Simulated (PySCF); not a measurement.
Compound: bis(difluoroboryl)methane, CH2B2F4.
Atom-mapped SMILES: `[F:1][B:2]([F:3])[CH2:4][B:5]([F:6])[F:7]` (hydrogens: H8, H9 on C4)

Method: PBE0-D3(BJ)/def2-SVP geometry optimisation, gas phase in PySCF.

Problem. Give the optimised bond lengths and angles.

Solution. 
| bond | length (pm) |
| --- | --- |
| F1–B2 and 3 like bonds | 131.9 |
| B2–C4, C4–B5 | 156.0 |
| C4–H8, C4–H9 | 109.9 |

Bonds in one row agree within 1 pm and their mean is given. A selection of angles:
| angle | degrees |
| --- | --- |
| F1–B2–F3 | 116.7 |
| F1–B2–C4 | 121.6 |
| B2–C4–B5 | 108.4 |
| B2–C4–H8 | 109.7 |
| H8–C4–H9 | 111.6 |

Torsions: F1–B2–C4–B5 87° (synclinal); B2–C4–B5–F6 96° (anticlinal). The mirror-image conformer, all signs reversed, is as good.

All 4 B–F bonds measure 1.319 to 1.320 Å. B2 (three-coordinate boron) is planar (angles 121.6°, 121.6° and 116.7°, sum 360.0°, 0.01 Å off the plane of its three neighbours).

Point group: near C2v, missed by 0.23 Å at most; the miss may be what the optimiser left on a soft mode. Whether it is a minimum is left open (no frequencies). One conformer, not necessarily the lowest.

The PBE0-D3(BJ)/def2-SVP geometry optimisation behind this (9 atoms in its input) needed 52 s on one thread of Arm Neoverse V1, with a peak memory of 0.44 GiB. The host was shared, so the time is rough.
